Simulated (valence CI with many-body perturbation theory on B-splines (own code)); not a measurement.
# Mt⁷⁸⁺ in brief

Calculated by valence CI with perturbative core correlation (CI+MBPT): three valence electrons over a frozen Dirac-Fock core [Ar] 3d10, a basis of 11 s, 11 p, 9 d, 7 f, 5 g, 2 h, 1 i functions for each j, with the one-electron correlation potential Σ1, the two-electron term Σ2, the three-electron term Σ3, Breit, model QED; selected CI, second order for the rest (own B-spline code, finite nucleus).

The last digits are not significant, and no measured levels were compared; by estimate large intervals hold to a few tenths of a per cent, small ones and those within an open d or f shell to about a per cent.

Levels are named by their leading jj configuration (3d3/2^4 stands for four electrons in 3d with j = 3/2), which in mixed levels can hold well under half, so a name can repeat and another be missing.

Rates and lifetimes use the calculated energies. Strong lines usually hold to 10 to 20 %, long lifetimes can be off by a factor of two.

(1) What is the ground level?

(2) Where does the other parity begin?

(3) Name the longest-lived excited levels whose lifetime is computed, and their main decay.

(4) How well does LS coupling describe the low levels?

(5) What is the ionisation energy?

Answers

(1) (4s^2 4p1/2) J=1/2, composition 100 % 4s²4p ²P°, g = 0.645.

(2) At (4s 4p1/2^2) J=1/2, 202.2 eV.

(3) (4s 4p3/2 4d5/2) J=9/2 at 2246.8 eV lives 249 ps, mostly by M1 to (4s 4p1/2 4d5/2) J=7/2.

(4) Among the lowest 20 levels the leading LS term, summed over configurations, holds 64 % on average. For single configurations the figures are 63 % in LS and 98 % in jj coupling. Terms mix most in the J = 3/2 level at 1321.1 eV, where the leading one holds 33 %.

(5) 7149.6 eV; NIST lists 7150 ± 120 eV (theoretical).

Time and hardware: the run behind this took 2 min of wall time on one thread of Arm Neoverse V1. The host was shared with other jobs, which can slow a run.
